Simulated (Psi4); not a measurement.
C₂H₅S (SMILES CC[S]), doublet, at a GFN2-xTB geometry.

Input for Psi4:
```
memory 2 GB

molecule mol {
0 2
C     1.591205   -0.309065   -0.074235
C     0.141277   -0.746968   -0.194138
S    -1.004971    0.599201    0.152190
H     1.798620    0.048213    0.931932
H     2.249033   -1.148568   -0.290440
H     1.805409    0.493498   -0.776411
H    -0.087622   -1.545847    0.513545
H    -0.080798   -1.098314   -1.203423
}

set {
  basis sto-3g
  reference uhf
}

energy('ccsd(t)')
print_variables()
```

Q: What does this run give for the MP2 correlation energy and the CCSD(T) total energy?

A: 
| Item | Result |
|---|---|
| MP2 correlation energy | -0.1167 Eh |
| CCSD(T) total energy | -471.0345 Eh |

These values belong to the state on which the SCF converged, which isn't shown to be the lowest.
